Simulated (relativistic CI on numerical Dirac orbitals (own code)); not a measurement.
**Slater and spin-orbit integrals, Rg⁹⁷⁺**

Method of calculation: Dirac-Coulomb-Breit CI, KLI orbitals optimised for each configuration, a model potential for QED, unscaled Slater integrals (own radial code, finite nucleus).

Slater integrals F^k, G^k are unscaled and averaged over j, outside the closed core [Ne]; ζ comes from projecting the Hamiltonian with its Breit term on Σ l·s of the shell.

- 3s²3p²: F^2(3p,3p) = 870160, ζ(3p) = 1.5394e+07 cm⁻¹; <r>(3p) = 0.1072, <r^2>(3p) = 0.01354 (bohr units).
- 3s²3p3d: ζ(3p) = 1.5396e+07, F^2(3p,3d) = 896170, G^1(3p,3d) = 942280, G^3(3p,3d) = 628450, ζ(3d) = 1.6837e+06 cm⁻¹; <r>(3p) = 0.1072, <r^2>(3p) = 0.01354, <r>(3d) = 0.09902, <r^2>(3d) = 0.01133 (bohr units).
- 3s3p³: F^2(3p,3p) = 870100, G^1(3s,3p) = 1.1402e+06, ζ(3p) = 1.5399e+07 cm⁻¹; <r>(3s) = 0.1025, <r^2>(3s) = 0.01219, <r>(3p) = 0.1072, <r^2>(3p) = 0.01354 (bohr units).

Averages of the first 10 configurations, taken without configuration mixing, which lowers the lowest level and can move excited configurations by several eV; other configurations of the list can lie among them:

```csv
Configuration,Parity,States,Average energy above the lowest level (eV)
3s²3p²,even,15,3804.4
3s²3p3d,odd,60,5457.1
3s3p³,odd,40,6049.0
3s²3d²,even,45,7124.7
3p⁴,even,15,8334.4
3s3p²3d,even,300,7684.1
3p²3d²,even,675,11584.6
3s3p3d²,odd,540,9334.2
3p³3d,odd,200,9952.0
3s²3d4s,even,20,12300.0
```

Timing: the calculation behind this took 0.55 s (wall time) on one thread (processor not recorded).
